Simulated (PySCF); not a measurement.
The vertical singlet excitations below were computed for one of the candidates. Method: PySCF 2.14.0, density-fitted response routines, TDDFT CAM-B3LYP/def2-SVPD, vertical, gas phase, core orbitals frozen in the response. Geometries: PBE0-D3(BJ)/def2-SVP, one conformer each.

```
state  E (eV)  λ (nm)       f
   S1    8.01   154.8  0.0000
   S2    8.38   148.0  0.0018
   S3    8.73   142.0  0.0002
   S4    8.82   140.6   0.046
   S5    8.93   138.9  0.0000
   S6    8.94   138.7   0.012
   S7    9.08   136.5   0.072
   S8    9.20   134.8  0.0015
   S9    9.23   134.3  0.0001
  S10    9.23   134.3   0.079
```

Triplets computed (Tamm–Dancoff): 7.82, 8.18, 8.52, 8.64 eV.

Question: Which candidate is it? All have the formula C7H12.
A. `C1C[C@H]2CC[C@@H]1C2`
B. `C#CCCC(C)C`
C. `C1CC1C(=C)CC`

Answer: A. Its S1, at 8.01 eV, is the highest among the candidates; the nearest of the others has S1 at 6.60 eV. S1 is HOMO→LUMO (94%). Löwdin shares by element: HOMO carbon 50% or more (atoms not listed hold the other 50%); LUMO carbon 29% or more (atoms not listed hold the other 71%). At the same level the other candidates give, for their lowest levels:
- `C#CCCC(C)C`: 6.49 eV (f 0.000); 6.75 eV (f 0.002); 6.77 eV (f 0.001); 7.49 eV (f 0.031); 7.54 eV (f 0.053); T1 5.35 eV; HOMO -9.01, LUMO 1.28 eV
- `C=C(CC)C1CC1`: 6.60 eV (f 0.247); 6.67 eV (f 0.020); 7.10 eV (f 0.013); 7.34 eV (f 0.003); 7.57 eV (f 0.041); T1 4.13 eV; HOMO -7.96, LUMO 1.43 eV

Run times: 3 timed runs behind this (TDDFT CAM-B3LYP/def2-SVPD; inputs of 19 atoms) took 98 s to 3 min of wall time each, on one thread of Intel Xeon 6975P-C (where recorded). Some hosts were shared with other jobs, which can slow a run.
